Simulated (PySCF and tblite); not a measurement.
Values are calculated unless marked as measured or tabulated.
## Conformers and averaged properties: C₉H₁₃N, numbered as in [N:1]#[C:2][C@@:3]12[CH2:4][CH2:5][CH2:6][CH2:7][C@@H:8]1[CH2:9][CH2:10]2

Free energies: B3LYP-D3(BJ)/pcSseg-1 (IEF-PCM, cyclohexane) on GFN2-xTB structures plus GFN2-xTB thermal terms, symmetry and mirror images included. Conformers within 3 kcal/mol (GFN2-xTB free energy) were kept, 7 at most. GIAO shieldings: B3LYP/pcSseg-1 (IEF-PCM, cyclohexane). Shifts are against TMS (¹H), TMS (¹³C) at the same level; of two unlike H on one atom, a is the less shielded. Programs: PySCF with density fitting and tblite.

The 4-ring runs over atoms 3–8–9–10. The 6-ring runs over atoms 3–4–5–6–7–8.

```csv
conformer,shape,symmetry,E(GFN2) kcal/mol,E(DFT) kcal/mol,G(298.15 K) kcal/mol,weight %,dipole D
1,"4-ring puckered (ring torsions -18, 18, -18, 18°); 6-ring chair (C2, C9 axial)",C1,0.00,0.00,0.00,92.1,4.76
2,"4-ring puckered (ring torsions 18, -18, 17, -17°); 6-ring chair (C10 axial)",C1,0.62,1.87,1.85,4.1,4.84
3,"4-ring puckered (ring torsions -11, 11, -11, 10°); 6-ring between boat and twist-boat (ring torsions 38, 23, -66, 44, 16, -59°)",C1,1.06,2.20,2.05,2.9,4.64
4,"4-ring flat; 6-ring between boat and twist-boat (ring torsions 62, -16, -44, 59, -12, -46°)",C1,1.40,3.29,2.99,0.6,4.71
5,"4-ring flat; 6-ring between boat and twist-boat (ring torsions -35, -19, 61, -44, -11, 52°)",C1,1.98,3.37,3.38,0.3,4.89
```

Weights (%) against temperature:

```json
{"T (K)": "180", "1": "99.1", "2": "0.6", "3": "0.3", "4": "0.0", "5": "0.0", "S(mix) cal/mol/K": "0.11"}
{"T (K)": "230", "1": "97.1", "2": "1.7", "3": "1.0", "4": "0.1", "5": "0.1", "S(mix) cal/mol/K": "0.31"}
{"T (K)": "298.15", "1": "92.1", "2": "4.1", "3": "2.9", "4": "0.6", "5": "0.3", "S(mix) cal/mol/K": "0.71"}
{"T (K)": "330", "1": "89.2", "2": "5.3", "3": "4.0", "4": "1.0", "5": "0.5", "S(mix) cal/mol/K": "0.91"}
{"T (K)": "400", "1": "82.2", "2": "8.1", "3": "6.5", "4": "2.1", "5": "1.2", "S(mix) cal/mol/K": "1.34"}
```

Averaged shifts at 298.15 K. ¹H: 2.71 (H8, 1H), 2.41 (H10a, 1H), 2.27 (H4a, 1H), 1.95 (H9a, 1H), 1.93 (H9b, 1H), 1.82 (H10b, 1H), 1.69 (H6a, 1H), 1.68 (H7a, 1H), 1.64 (H5a, 1H), 1.60 (H4b, 1H), 1.54 (H7b, 1H), 1.37 (H6b, 1H), 1.30 (H5b, 1H) ppm. ¹³C: 131.6 (C2), 41.5 (C8), 39.0 (C4), 34.9 (C10), 31.0 (C7), 29.3 (C3), 26.8 (C5), 25.9 (C6), 22.6 (C9) ppm.

Coordinates of conformer 1 (Å):

```xyz
23

N    -1.205   -2.975   -1.184
C    -1.030   -1.966   -0.674
C    -0.812   -0.688   -0.057
C     0.014   -0.845    1.227
C     1.511   -0.752    0.950
C     1.834    0.611    0.346
C     1.196    0.731   -1.034
C    -0.290    0.407   -1.033
C    -1.304    1.385   -0.418
C    -2.078    0.184    0.142
H    -0.261   -0.052    1.926
H    -0.228   -1.802    1.697
H     1.812   -1.543    0.261
H     2.059   -0.890    1.884
H     2.914    0.738    0.256
H     1.462    1.397    1.006
H     1.701    0.034   -1.709
H     1.337    1.739   -1.431
H    -0.599    0.157   -2.053
H    -1.837    2.029   -1.113
H    -0.864    1.996    0.367
H    -2.894   -0.125   -0.509
H    -2.443    0.257    1.164
```

Coordinates of conformer 2 (Å):

```xyz
23

N    -2.256   -2.128   -1.621
C    -1.546   -1.522   -0.957
C    -0.649   -0.757   -0.129
C     0.709   -1.462   -0.105
C     1.852   -0.525    0.272
C     1.806    0.730   -0.592
C     0.554    1.531   -0.250
C    -0.725    0.746   -0.531
C    -1.800    0.931    0.556
C    -1.356   -0.391    1.196
H     0.657   -2.304    0.590
H     0.906   -1.867   -1.102
H     2.799   -1.050    0.132
H     1.780   -0.243    1.324
H     1.797    0.452   -1.648
H     2.692    1.342   -0.411
H     0.534    2.464   -0.817
H     0.597    1.792    0.810
H    -1.053    0.913   -1.559
H    -2.810    0.871    0.155
H    -1.711    1.825    1.169
H    -2.142   -1.069    1.523
H    -0.642   -0.251    2.005
```

GFN2-xTB leaves a saturated small ring flat here that puckers in reality. Shifts are unscaled: against experiment ¹³C can be off by 15 ppm or more and ¹H by 0.8 ppm.

Search and properties took 4.7 min on 1 thread of Arm Neoverse V1, on a host shared with other jobs (rough), launched as `OMP_NUM_THREADS=1 python ens_run.py task.json out`.
